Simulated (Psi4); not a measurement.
C₄H₁₂N₂Sb, doublet, geometry from GFN2-xTB (the spin is typed, not shown lowest) (all electrons, no relativity); CAM-B3LYP/3-21G in Psi4 1.11.

Here is a job for Psi4.
```
memory 2 GB

molecule mol {
0 2
  Sb    0.237647   -0.092611    0.778438
  N    -0.523056    1.568223   -0.168990
  C    -0.736211    1.603122   -1.586089
  C    -0.186802    2.848291    0.386185
  H    -1.576982    2.265452   -1.814296
  H     0.142482    1.972169   -2.132707
  H    -0.974087    0.597668   -1.922685
  H     0.728349    3.269373   -0.051409
  H    -1.001656    3.555443    0.204572
  H    -0.043667    2.753422    1.461427
  N    -0.200214   -1.327542   -0.848105
  C    -0.783078   -2.599283   -0.497286
  C     0.879816   -1.505179   -1.790273
  H    -1.218644   -3.050642   -1.393124
  H    -0.053393   -3.310422   -0.085569
  H    -1.575292   -2.445406    0.232851
  H     1.658728   -2.188688   -1.423970
  H     0.480883   -1.921134   -2.720271
  H     1.333832   -0.540522   -2.010706
}

set basis 3-21g
set reference uks
set scf_type cd
set cholesky_tolerance 1e-3

energy('cam-b3lyp')
print_variables()
```

Task: What does Psi4 print? Leave out banner, timings and long lists.

Result: 
```
   => Loading Basis Set <=

    Name: 3-21G
    Role: ORBITAL
    Keyword: BASIS

Traceback (most recent call last):
  File "psi4", line 375, in <module>
  File "<string>", line 42, in <module>
  File "site-packages/psi4/driver/driver.py", line 533, in energy
  File "site-packages/psi4/driver/procrouting/proc.py", line 2760, in run_scf
  File "site-packages/psi4/driver/procrouting/proc.py", line 1939, in scf_helper
  File "site-packages/psi4/driver/procrouting/proc.py", line 1433, in scf_wavefunction_factory
  File "site-packages/psi4/driver/procrouting/proc.py", line 1397, in build_functional_and_disp
  File "site-packages/psi4/driver/procrouting/dft/superfunctionals.py", line 135, in build_superfunctional

psi4.driver.p4util.exceptions.ValidationError: SCF: SCF_TYPE (CD) not supported for range-separated functionals, plese use SCF_TYPE = 'DF' to automatically select the correct JK build.

Printing out the relevant lines from the Psithon --> Python processed input file:
    core.IO.set_default_namespace("mol")
    core.set_global_option("BASIS", "3-21g")
    core.set_global_option("REFERENCE", "uks")
    core.set_global_option("SCF_TYPE", "cd")
    core.set_global_option("CHOLESKY_TOLERANCE", 1e-3)
--> energy('cam-b3lyp')
    print_variables()

!----------------------------------------------------------------------------------!
!                                                                                  !
!  SCF: SCF_TYPE (CD) not supported for range-separated functionals, plese use     !
!     SCF_TYPE = 'DF' to automatically select the correct JK build.                !
!                                                                                  !
!----------------------------------------------------------------------------------!
```

The input was rejected before any calculation.
